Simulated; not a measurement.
The xenon ion Xe24+, 30 electrons, occupied as [Ar] 3d10 4s2 (the NIST ground configuration).

Method: Dirac Kohn-Sham, BP86, spin-unpolarised, spherical densities, finite nucleus; Fermi nuclear charge, rms radius 4.7859 fm; computed with a radial shooting solver on a logarithmic mesh with Libxc functionals.

Energy parts (eV):
| part | energy |
|---|---|
| total | -195458.370 |
| kinetic | 208042.003 |
| electron-nucleus | -451450.524 |
| Hartree | 52370.126 |
| exchange-correlation | -4419.976 |

Orbitals (lengths in bohr, moments of r in powers of bohr):
orbital  occ.  eigenvalue (eV)      <r^2>  small-component weight
1s1/2       2        -35119.06  0.0009635                3.96e-02
2s1/2       2        -6094.745    0.01537                8.53e-03
2p1/2       2        -5775.911    0.01134                8.56e-03
2p3/2       4        -5449.848    0.01261                8.11e-03
3s1/2       2        -1801.136     0.1040                2.62e-03
3p1/2       2        -1668.977    0.09827                2.56e-03
3p3/2       4        -1604.877     0.1056                2.44e-03
3d3/2       4        -1374.887    0.08656                2.33e-03
3d5/2       6        -1361.065    0.08861                2.30e-03
4s1/2       2        -807.3962     0.4451                1.02e-03

The highest occupied level is 4s1/2 at -807.40 eV. Summed over all electrons, <r^2> = 2.701 bohr^2, which gives a Langevin (diamagnetic) susceptibility term of -2.14 x 10^-6 cm^3/mol. The density falls to 0.001 e/bohr^3 at r = 1.37 bohr. For comparison, the ionisation energy in NIST's Atomic Spectra Database is 818 eV (theoretical). In exact Kohn-Sham theory the highest level is minus the ionisation energy, but local and semilocal functionals leave it too shallow, through self-interaction and a potential that decays too fast; potentials with the right tail come closer. The electron density at the nucleus is 2.723e+05 e/bohr^3.

The run behind this took 0.1 s of wall time on one thread (processor not recorded).
